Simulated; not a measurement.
The numbers below are computed, except where a source is named.
Sg2+, configuration [Rn] 5f14 6d3 7s1 (the NIST ground configuration).

Level of theory: scalar-relativistic Kohn-Sham, PBE, spin-polarised, spherical densities, point nucleus; open shells are filled with parallel spins first (spin-orbit coupling, left out, can overturn this in heavy ions) (a radial shooting solver on a logarithmic mesh with Libxc functionals).

Energy parts (eV):
part                       energy
total                 -1102969.67
kinetic                1412498.88
electron-nucleus      -2896297.90
Hartree                 397559.69
exchange-correlation    -16730.34

Orbitals (lengths in bohr, moments of r in powers of bohr; <r^-3> diverges for s and p1/2):
orbital  occ.  eigenvalue (eV)  <r^-3>      <r^2>   <1/r>       <r^4>
1s up       1        -166553.0       -  0.0001686   165.8   8.657e-08
1s down     1        -166553.0       -  0.0001686   165.8   8.657e-08
2s up       1        -33029.80       -   0.002473   39.04  0.00001096
2s down     1        -33029.72       -   0.002473   39.04  0.00001096
2p up       3        -25615.97   89420   0.002455   29.09  0.00001217
2p down     3        -25615.90   89430   0.002455   29.09  0.00001217
3s up       1        -8716.969       -    0.01599   14.05   0.0003880
3s down     1        -8716.945       -    0.01599   14.05   0.0003880
3p up       3        -6724.611   22980    0.01854   11.35   0.0005381
3p down     3        -6724.587   22980    0.01854   11.35   0.0005381
3d up       5        -5396.672    2178    0.01569   10.31   0.0004272
3d down     5        -5396.623    2178    0.01569   10.31   0.0004272
4s up       1        -2417.942       -    0.07189   6.147    0.007362
4s down     1        -2417.879       -    0.07189   6.147    0.007362
4p up       3        -1773.034    6500    0.08874   5.114     0.01138
4p down     3        -1772.975    6500    0.08873   5.114     0.01138
4d up       5        -1266.950   576.0    0.09570   4.596     0.01388
4d down     5        -1266.880   576.0    0.09570   4.596     0.01388
4f up       7        -775.5705   134.5    0.08821   4.249     0.01323
4f down     7        -775.5054   134.5    0.08820   4.249     0.01323
5s up       1        -600.1828       -     0.2847   2.878      0.1127
5s down     1        -600.0372       -     0.2847   2.878      0.1127
5p up       3        -389.9736    1766     0.3768   2.389      0.2007
5p down     3        -389.8492    1765     0.3768   2.388      0.2007
5d up       5        -211.2553   134.4     0.4967   2.022      0.3665
5d down     5        -211.1263   134.5     0.4963   2.023      0.3653
5f up       7         -47.8545   19.66     0.8871   1.518       1.466
5f down     7         -47.4479   19.87     0.8699   1.526       1.387
6s up       1        -109.6064       -      1.299   1.247       2.405
6s down     1        -108.8378       -      1.285   1.255       2.343
6p up       3         -58.8487   292.0      2.104  0.9484       6.553
6p down     3         -57.2292   301.9      2.058  0.9607       6.257
6d up       3         -21.1269   11.05      4.838  0.6158       38.43
6d down     0         -18.5109   11.57      4.796  0.6234       38.34
7s up       1         -22.8173       -      7.673  0.4811       84.83
7s down     0         -20.0896       -      7.793  0.4764       88.15

The highest occupied level is 6d up at -21.127 eV. Summed over all electrons, <r^2> = 60.54 bohr^2, which gives a Langevin (diamagnetic) susceptibility term of -47.9 x 10^-6 cm^3/mol.

Run time: the calculation behind this needed 0.53 s of wall time on one thread (processor not recorded).
